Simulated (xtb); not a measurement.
xtb was given this input:
```
$ xtb mol.xyz --gfn 2 --uhf 1 --opt --json

# file mol.xyz
5

C      0.12556147     0.71204998    -0.02537364
C      1.33545257     1.06864363    -0.00837935
Cl    -0.73067461    -0.74883883     0.02913519
H      2.16091737     0.37359537    -0.04819830
H      1.58412216     2.10117527     0.02777179
```

What does this run give for the dipole moment, total energy at the end of the optimisation?


The dipole moment is 0.97 D and the total energy at the end of the optimisation is -9.7266 Eh.
